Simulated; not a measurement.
All-electron atom: Cf3+ in [Rn] 5f9.

Method: Dirac Kohn-Sham, Slater X-alpha with alpha = 0.651, spin-unpolarised, spherical densities, finite nucleus; open shells fill j = l - 1/2 first; Fermi nuclear charge, rms radius 5.84 fm (estimated from 0.836 A^(1/3) + 0.57 fm); computed with a radial shooting solver on a logarithmic mesh with Libxc functionals.

Energy parts (eV):
total: -898941.63
kinetic: 1140850.16
electron-nucleus: -2355859.23
Hartree: 329656.40
exchange: -13588.96

Orbitals (lengths in bohr, moments of r in powers of bohr):
| orbital | occ. | eigenvalue (eV) | <r^2> |
|---|---|---|---|
| 1s1/2 | 2 | -135007.4 | 0.0002185 |
| 2s1/2 | 2 | -25858.75 | 0.003181 |
| 2p1/2 | 2 | -25032.21 | 0.002154 |
| 2p3/2 | 4 | -19774.60 | 0.003311 |
| 3s1/2 | 2 | -6675.281 | 0.02064 |
| 3p1/2 | 2 | -6288.786 | 0.01838 |
| 3p3/2 | 4 | -5057.782 | 0.02443 |
| 3d3/2 | 4 | -4443.183 | 0.01817 |
| 3d5/2 | 6 | -4202.854 | 0.01976 |
| 4s1/2 | 2 | -1779.446 | 0.09449 |
| 4p1/2 | 2 | -1600.247 | 0.09332 |
| 4p3/2 | 4 | -1269.021 | 0.1195 |
| 4d3/2 | 4 | -983.7615 | 0.1169 |
| 4d5/2 | 6 | -924.3148 | 0.1249 |
| 4f5/2 | 6 | -548.1699 | 0.1144 |
| 4f7/2 | 8 | -531.8837 | 0.1182 |
| 5s1/2 | 2 | -426.3964 | 0.3895 |
| 5p1/2 | 2 | -353.0422 | 0.4163 |
| 5p3/2 | 4 | -268.2914 | 0.5341 |
| 5d3/2 | 4 | -160.4634 | 0.6519 |
| 5d5/2 | 6 | -147.8584 | 0.7009 |
| 6s1/2 | 2 | -82.2733 | 1.869 |
| 6p1/2 | 2 | -60.2692 | 2.305 |
| 6p3/2 | 4 | -46.4822 | 3.157 |
| 5f5/2 | 6 | -31.4730 | 1.526 |
| 5f7/2 | 3 | -29.7560 | 1.624 |

The highest occupied level is 5f7/2 at -29.756 eV. For comparison, the ionisation energy in NIST's Atomic Spectra Database is 37.7 eV (semi-empirical). In exact Kohn-Sham theory the highest level is minus the ionisation energy, but local and semilocal functionals leave it too shallow, through self-interaction and a potential that decays too fast; potentials with the right tail come closer. Summed over all electrons, <r^2> = 49.66 bohr^2, which gives a Langevin (diamagnetic) susceptibility term of -39.3 x 10^-6 cm^3/mol. The density falls to 0.001 e/bohr^3 at r = 3.41 bohr. The electron density at the nucleus is 1.023e+07 e/bohr^3.

Beside tabulated values, note that spin-unpolarised runs miss the spin-polarisation part of the exchange energy of open shells.

The run behind this took 0.25 s of wall time on one thread (processor not recorded).
